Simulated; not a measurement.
Fm LXVIII, configuration [Ar] 3d10 4s2 4p3. All-electron calculation, scalar-relativistic Kohn-Sham, SCAN, spin-polarised, spherical densities, finite nucleus; open shells are filled with parallel spins first (spin-orbit coupling, left out, can overturn this in heavy ions); meta-GGA in the generalised Kohn-Sham scheme; Fermi nuclear charge, rms radius 5.89 fm (estimated from 0.836 A^(1/3) + 0.57 fm). Program: a radial shooting solver on a logarithmic mesh with Libxc functionals. Some entries of the table are withheld. Estimate them.

| orbital | occ. | eigenvalue (hartree) | <r> (bohr) | r(max) (bohr) |
|---|---|---|---|---|
| 1s up | 1 | -5404.237 | 0.01200 | 0.006917 |
| 1s down | 1 | -5404.043 | 0.01200 | 0.006917 |
| 2s up | 1 | -1172.898 | 0.05022 | 0.04219 |
| 2s down | 1 | -1172.770 | 0.05022 | 0.04219 |
| 2p up | 3 | -973.7377 | 0.04800 | 0.03702 |
| 2p down | 3 | -973.5483 | 0.04800 | 0.03703 |
| 3s up | 1 | -414.1851 | 0.1281 | 0.1193 |
| 3s down | 1 | -414.0287 | 0.1281 | 0.1193 |
| 3p up | 3 | -358.9775 | (1) | 0.1237 |
| 3p down | 3 | -358.7917 | (2) | 0.1238 |
| 3d up | 5 | -318.8494 | (3) | 0.1012 |
| 3d down | 5 | -318.6238 | (4) | 0.1013 |
| 4s up | 1 | -202.4234 | 0.2541 | 0.2517 |
| 4s down | 1 | -201.2719 | 0.2538 | 0.2514 |
| 4p up | 3 | -181.8080 | 0.2679 | 0.2670 |

Answer. 
(1) 3p up <r> (bohr): 0.1333
(2) 3p down <r> (bohr): 0.1333
(3) 3d up <r> (bohr): 0.1213
(4) 3d down <r> (bohr): 0.1212

The run behind this took 0.29 s of wall time on one thread (processor not recorded).
